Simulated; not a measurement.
Input:

Input:
```yaml
crystal:
  periodic: [false, false, false]
  atoms:
    - {symbol: C, position_ang: [1.65497414, 1.14071276, 0.51870151]}
    - {symbol: C, position_ang: [0.66057058, 0.46545196, 0.18149034]}
    - {symbol: C, position_ang: [-0.44077958, -0.31368938, -0.14139079]}
    - {symbol: O, position_ang: [-1.06805243, -0.39645145, -1.20753441]}
    - {symbol: H, position_ang: [-0.80398366, -0.96891767, 0.72168855]}
basis:
  gaussian:
    orbitals: def2-TZVP
hamiltonian:
  xc: b3lyp
  dispersion: d3bj
total_charge: -1
relax: {f_tol: 0.002, max_steps: 150}
```

Question: Which total energy does the run end on?

Answer: -190.15427 Eh (B3LYP-D3(BJ)/def2-TZVP). The basis has 130 functions.
